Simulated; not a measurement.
`[SiH3][O][Zn][Cl]` + `COB(F)O[SiH3]` → `[SiH3][O][Zn][O][SiH3]` + `COB(F)Cl`  (redistribution)

Isolated molecules relaxed with PBE0-D4/def2-TZVP; ΔE leaves out vibrations. CBS: MP2 limit from def2 TZ/QZ plus the TZ coupled-cluster correction, frozen cores. Functionals use def2-TZVPP. Scalar relativity is left out up to krypton. One conformer a species, not always the lowest.

`[SiH3][O][Zn][Cl]`:

```xyz
7

Si   -0.921   -0.715   -0.340
O     0.099    0.052    0.668
Zn    1.475    1.137    0.739
Cl    3.102    2.417    0.912
H    -0.188   -1.635   -1.257
H    -1.680    0.254   -1.182
H    -1.887   -1.510    0.461
```

`COB(F)O[SiH3]`:

Cartesian coordinates in Å:
```
C -1.478 0.691 1.503
O -0.447 0.319 0.609
B -0.650 -0.494 -0.453
F -1.857 -0.996 -0.716
O 0.375 -0.814 -1.273
Si 1.966 -0.364 -1.224
H -2.432 0.236 1.231
H -1.580 1.778 1.490
H -1.201 0.375 2.510
H 2.089 1.110 -1.340
H 2.623 -1.018 -2.379
H 2.593 -0.822 0.041
```

`[SiH3][O][Zn][O][SiH3]`:

```xyz
11

Si    0.768   -2.947    0.526
O     1.258   -1.457    0.100
Zn    0.713    0.200   -0.042
O     0.309    1.897   -0.193
Si   -0.927    2.902   -0.517
H     0.421   -3.011    1.975
H     1.863   -3.913    0.254
H    -0.440   -3.364   -0.244
H    -2.059    2.696    0.432
H    -0.454    4.305   -0.396
H    -1.451    2.691   -1.897
```

`COB(F)Cl`:

Cartesian coordinates in Å:
```
C 0.328 -0.052 1.067
O -0.497 -0.553 0.033
B -0.533 -0.111 -1.224
F -1.361 -0.697 -2.069
Cl 0.461 1.213 -1.837
H 1.025 -0.835 1.367
H -0.308 0.204 1.915
H 0.885 0.830 0.747
```

| species | B2PLYP energy (Eh) |
| --- | --- |
| `[SiH3][O][Zn][Cl]` | -2605.71150 |
| `COB(F)O[SiH3]` | -606.36143 |
| `[SiH3][O][Zn][O][SiH3]` | -2512.02443 |
| `COB(F)Cl` | -700.00341 |

(1) Work out ΔE.

Largest T1 diagnostic among the species: 0.015.

Results:

(1) ΔE = (-2512.02443) + (-700.00341) − (-2605.71150) − (-606.36143) = 0.04509 Eh = +118.4 kJ/mol. CCSD(T)/CBS gives +121.8 kJ/mol.

From PBE to PBE0 (25 % exact exchange), in def2-TZVPP and without D4, ΔE moves by +10.5 kJ/mol. Leaving LDA and LC-ωPBE aside and taking each functional with its dispersion term where it has one, the values, not all of them listed here, spread over 25.0 kJ/mol, from revPBE-D4 to BHLYP-D4. LDA lies +3.1 kJ/mol from PBE without D4. At CCSD(T), def2-SVP lies −11.5 kJ/mol from the extrapolated value and def2-TZVPP −4.9 kJ/mol.

Wall-clock times of runs on species here (7 to 12 atoms): revPBE-D4/def2-TZVPP single point (4 runs), 1.8 to 6.5 s each on 2 to 4 threads, plus one NVIDIA H100 GPU for one of the runs; BHLYP-D4/def2-TZVPP single point (4 runs), 3 to 3.7 s each on 2 to 4 threads, plus one NVIDIA H100 GPU for one of the runs; CCSD(T)/def2-SVP single point (2 runs), 3.9 to 10 s each on 2 to 4 threads; CCSD(T)/def2-TZVPP single point (2 runs), 82 s to 5.4 min each on 2 to 4 threads. They ran on AMD EPYC 7R13 or Arm Neoverse V1 (where recorded). Some hosts and some GPUs were shared with other jobs. The program was a development build.
